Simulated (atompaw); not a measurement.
LDA (PW92) PAW (atompaw) dataset for nitrogen (N), scalar-relativistic all-electron reference.

* Element: nitrogen
* Generator: atompaw 4.2.0.5
* Type: PAW
* Functional: LDA (PW92)
* Relativity: scalar-relativistic
* Frozen core: [He]
* Valence charge: 5
* Reference configuration: 2s1 2p4
* Partial waves: 2s (bound): rc 1.45 bohr; 2s channel at -0.9 Ry: rc 1.45 bohr; 2p (bound): rc 1.45 bohr; 2p channel at 0.3 Ry: rc 1.45 bohr; 3d channel at 0.4 Ry: rc 1.45 bohr; 3d channel at 0.85 Ry: rc 1.15 bohr
* Local potential: bessel scheme, radius 1.40 bohr
* Core correction: smooth core density matched at 0.85 bohr
* Augmentation charge: gaussian compensation charge, radius 1.05 bohr; PAW radius 1.45 bohr; waves and projectors: custom polynom2 7 10 vanderbiltortho

Q: Does the generator finish with these settings?

A: No. atompaw 4.2.0.5 stopped with "atompaw: The overlap operator has at least one negative eigenvalue!": the overlap operator built from these waves and projectors is not positive definite.

Timing: the atompaw run behind this lasted 0.94 s of wall time on one thread (processor not recorded).
